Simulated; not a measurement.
**Strength of the C–Si bond: SiH(CH3)(OH)(SiH3) → SiH(OH)(SiH3) + CH3**

Species: SiH(CH3)(OH)(SiH3), singlet; SiH(OH)(SiH3), doublet; CH3 `[CH3]`, doublet. 

Shapes, held fixed at every level: PBE0-D4/def2-TZVP. Flexible molecules stand in one conformer, not always the lowest. Programs: an electronic-structure code. The zero-point and thermal change to 298 K, harmonic and unscaled (PBE0-D4/def2-TZVP), is -15.4 kJ/mol.

| level | kind | ΔH(298 K) (kJ/mol) | less CCSD(T)/CBS estimate | core time (sum over the molecules) |
| --- | --- | --- | --- | --- |
| HF/def2-SVP | Hartree–Fock | +268.0 | -104.3 | – |
| r2SCAN0-D4/def2-TZVPP | global hybrid | +340.9 | -31.4 | 31 s |
| wB97M-V/def2-TZVPP | range-separated hybrid | +375.3 | +3.0 | 67 s |
| CCSD(T)/def2-SVP | coupled cluster or CI | +352.1 | -20.2 | 20 s |
| CCSD(T)/def2-TZVPP | coupled cluster or CI | +363.0 | -9.3 | 10 min |
| CCSD/def2-TZVPP | coupled cluster or CI | +355.5 | -16.8 | – |
| CCSD(T)/CBS estimate | coupled cluster or CI | +372.3 | 0.0 | 13 min |

The highest level, CCSD(T)/CBS estimate, gives ΔH(298 K) = +372.3 kJ/mol; the levels span +268.0 to +375.3. The column of differences is taken from that level and isn't an error. Hartree–Fock misses the correlation of the pair that is broken and comes out low. No measured value is set beside it here. Open shells run unrestricted unless RO is named. The CBS estimate extrapolates MP2 from def2-TZVPP and def2-QZVPP and adds CCSD(T) − MP2 in the triple-zeta set, cores frozen. Core time is wall time times threads, on shared x86 and Arm servers, and rough.

Time and hardware: 15 of the runs behind this (inputs of 4 to 12 atoms) needed 0.4 s to 2.4 min of wall time each (median 3.8 s), on 2 to 4 threads (processor not recorded). Of these: CCSD(T)/def2-SVP single point (3 runs), 0.4 to 3.6 s each; PBE0-D4/def2-TZVP vibrational analysis (3 runs), 3.1 s to 2.4 min each. Each time covers all that its run computed. The program was a development build.
